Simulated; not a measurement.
Consider the ligand exchange at the Si–C bond: `O[SiH](F)C[SiH3]` + `S[SiH2]Cl` → `O[SiH](F)S[SiH2]Cl` + `C[SiH3]`.

Program: an electronic-structure code. Geometries: PBE0-D4/def2-TZVP. ΔE: electronic, gas phase. CCSD(T)/CBS adds triple-zeta CCSD(T) − MP2 to the extrapolated MP2 energy (def2 sets, frozen cores). This one scheme is used for every species. One conformer a species, not always the lowest.

```csv
level,ΔE (kJ/mol)
HF/def2-QZVPP,-56.8
HF/CBS(def2),-56.8
```

**Question.** What does CCSD(T)/CBS give? (Estimate.)

**Answer.** The program gave: -60.0 kJ/mol. The listed levels differ from it by 3.2, 3.2 kJ/mol.

Largest T1 diagnostic among the species: 0.011.

The D4 term adds −5.9 kJ/mol with B3LYP and −3.2 kJ/mol with PBE0; it sums over pairs of atoms, weighted by their polarisabilities, and B3LYP, whose exchange is more repulsive, gets the larger term.

B3LYP here is the variant with VWN-RPA as its local correlation; programs differ in this.

CCSD(T)/CBS has its own doubt, a few kJ/mol and more with outer-core shells, so smaller differences from it don't rank the levels.

Wall times of runs on species here: PBE0-D4/def2-TZVP vibrational analysis (2 runs), 18 to 44 s each. They ran on 2 to 4 threads of Arm Neoverse V2 (where recorded). Some shared hosts; development build.
